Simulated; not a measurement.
Bonds to the group Y in Y-Te(OH). Isolated molecules, 0 K electronic values unless said otherwise. Each species was relaxed from one start; no search for lower structures was made at this level. In the def2 sets, heavy atoms carry core potentials. Strings in code marks are SMILES.

A: Y = trifluoromethyl
B: Y = vinyl (`O[Te]C=C` (C–C–Te–O torsion -3°, C–Te–O–H torsion -87°))
C: Y = tert-butyl
D: Y = cyclopentyl (`O[Te]C1CCCC1` (H–O–Te–C torsion -89°, O–Te–C–C torsion 46°))

Q: Rank these by hole reorganisation energy (four-point) (lowest first), as PBE-D3(BJ)/def2-TZVP // B3LYP-D3(BJ)/def2-SVP gives it.

A: B (0.465 eV), C (0.640 eV), D (0.655 eV), A (0.836 eV)
